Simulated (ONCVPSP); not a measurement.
At: ONCV pseudisation with revPBE, scalar-relativistic reference atom.

```
Element                 : astatine
Generator               : ONCVPSP 4.0.1
Type                    : optimised norm-conserving Vanderbilt (ONCV)
Functional              : revPBE
Relativity              : scalar-relativistic
Frozen core             : [Kr] 4d10 4f14
Valence charge          : 25
Reference configuration : 5s2 5p6 5d10 6s2 6p5
Partial waves           : 5s+6s: rc 1.20 bohr, ncon 4, nbas 7, qcut 8.1 1/bohr, 2 projectors; 5p+6p: rc 1.35 bohr, ncon 4, nbas 8, qcut 8.1 1/bohr, 2 projectors; 5d: rc 1.64 bohr, ncon 5, nbas 10, qcut 8 1/bohr, 1 projector
Local potential         : polynomial inside 1.00 bohr (lpopt 5, dvloc0 4 Ha)
Core correction         : none
```

What the tests gave:

| Item | Value |
| --- | --- |
| Cutoffs needed | 44 Ha and 98 Ha (the cutoffs (Ha) at which the residual kinetic energy of the hardest occupied pseudo-wave falls to 1 and 0.1 mHa per electron) |
| Ghost test | no bound ghost flagged; GHOST(+) flagged for s at 269.9 eV |
| Largest excitation error | -327 meV (all-electron minus pseudo) for 5s1 5p6 5d10 6s2 6p5, out of 4 test configurations |

Generation and tests took about 4.9 s on one core of a shared server CPU.
